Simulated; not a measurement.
Ionisation ladder of lawrencium, from Lr IV to Lr XXV. Each ion is in the ground configuration listed by NIST, and IE = E(next ion) - E(this ion). All-electron calculation, scalar-relativistic Kohn-Sham, SCAN, spin-polarised, spherical densities, finite nucleus; open shells are filled with parallel spins first (spin-orbit coupling, left out, can overturn this in heavy ions); meta-GGA in the generalised Kohn-Sham scheme; Fermi nuclear charge, rms radius 5.95 fm (estimated from 0.836 A^(1/3) + 0.57 fm). Program: a radial shooting solver on a logarithmic mesh with Libxc functionals.

| species | configuration | E (hartree) | IE, Delta-SCF (eV) | -e(HOMO) (eV) | HOMO | <r> HOMO (bohr) | IE, NIST (eV) | kind | error (eV) |
|---|---|---|---|---|---|---|---|---|---|
| Lr IV | [Rn] 5f14 | -37496.0265 | 46.307 | 37.766 | 5f | 0.980 | 43.6 | semi-emp. | +2.707 |
| Lr V | [Rn] 5f13 | -37494.3248 | 64.123 | 54.962 | 5f down | 0.952 | 56 | theory | +8.123 |
| Lr VI | [Rn] 5f12 | -37491.9683 | 83.061 | 73.371 | 5f down | 0.927 | 80 | theory | +3.061 |
| Lr VII | [Rn] 5f11 | -37488.9158 | 102.98 | 92.821 | 5f down | 0.906 | 96 | theory | +7.0 |
| Lr VIII | [Rn] 5f10 | -37485.1313 | 123.81 | 113.21 | 5f down | 0.886 | 121 | theory | +2.8 |
| Lr IX | [Rn] 5f9 | -37480.5814 | 145.47 | 134.47 | 5f down | 0.867 | 143 | theory | +2.5 |
| Lr X | [Rn] 5f8 | -37475.2354 | 167.88 | 156.53 | 5f down | 0.851 | 165 | theory | +2.9 |
| Lr XI | [Rn] 5f7 | -37469.0658 | 198.26 | 176.76 | 6p down | 1.26 | 197 | theory | +1.3 |
| Lr XII | [Rn] 5f6 | -37461.7801 | 222.60 | 196.92 | 6p down | 1.23 | 216 | theory | +6.6 |
| Lr XIII | [Rn] 5f5 | -37453.5995 | 247.62 | 217.62 | 6p down | 1.21 | 244 | theory | +3.6 |
| Lr XIV | [Rn] 5f4 | -37444.4998 | 172.07 | 238.82 | 6p down | 1.19 | 269 | theory | -96.9 |
| Lr XV | [Hg] 5f8 6p1 | -37438.1761 | 258.43 | 249.90 | 6p up | 1.20 | 290 | theory | -31.6 |
| Lr XVI | [Hg] 5f8 | -37428.6789 | 290.42 | 277.73 | 5f down | 0.806 | 322 | theory | -31.6 |
| Lr XVII | [Hg] 5f7 | -37418.0063 | 325.42 | 312.05 | 5f up | 0.790 | 344 | theory | -18.6 |
| Lr XVIII | [Hg] 5f6 | -37406.0474 | 352.67 | 339.02 | 5f up | 0.778 | 374 | theory | -21.3 |
| Lr XIX | [Hg] 5f5 | -37393.0871 | 380.49 | 366.57 | 5f up | 0.767 | 403 | theory | -22.5 |
| Lr XX | [Hg] 5f4 | -37379.1045 | 408.85 | 394.67 | 5f up | 0.756 | 431 | theory | -22.2 |
| Lr XXI | [Hg] 5f3 | -37364.0796 | 437.73 | 423.31 | 5f up | 0.746 | 459 | theory | -21.3 |
| Lr XXII | [Hg] 5f2 | -37347.9932 | 467.10 | 452.46 | 5f up | 0.736 | 487 | theory | -19.9 |
| Lr XXIII | [Hg] 5f1 | -37330.8275 | 507.38 | 482.07 | 5f up | 0.726 | 510 | theory | -2.6 |
| Lr XXIV | [Xe] 4f14 5d10 5f1 6s1 | -37312.1817 | 533.65 | 509.10 | 5f up | 0.721 | 540 | theory | -6.4 |
| Lr XXV | [Xe] 4f14 5d10 5f1 | -37292.5704 | 550.19 | 535.07 | 5f up | 0.713 | 560 | theory | -9.8 |

Reference values: NIST Atomic Spectra Database (exp. = measured, semi-emp. = semi-empirical, theory = theoretical value adopted there). The ionisation energy per charge of the ion left behind rises most, in proportion, at Lr XV ([Hg] 5f8 6p1), from 12.291 to 17.229 eV. Open shells are spherical and high-spin; term and fine-structure splittings are not resolved. Spin-orbit splitting is averaged out at the scalar-relativistic level. Where the value falls from one ion to the next, the NIST configurations are not the lowest of this model.

Timing: 23 timed runs behind this needed 0.27 to 0.37 s of wall time each (median 0.33 s), on one thread (processor not recorded).
